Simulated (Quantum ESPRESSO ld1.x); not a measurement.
Values are calculated unless marked as measured or tabulated.
Species: Fm XVII. Configuration: [Hg] 5f4. Level of theory: Dirac Kohn-Sham, PBEsol, spin-unpolarised, spherical densities, point nucleus; open shells are shared between the two j in proportion to 2j + 1 (ld1.x of Quantum ESPRESSO 7.5).

X-ray form factor f0, the Fourier transform of the density (f0(0) = 84):

sin(theta)/lambda (1/angstrom),f0 (electrons)
0.05,83.659
0.1,82.656
0.15,81.043
0.2,78.903
0.25,76.339
0.3,73.464
0.4,67.230
0.5,60.981
0.6,55.230
0.8,45.928
1,39.197
1.25,32.937
1.5,27.928
2,20.381

Time and hardware: the calculation behind this took 0.85 s of wall time on one thread (processor not recorded).
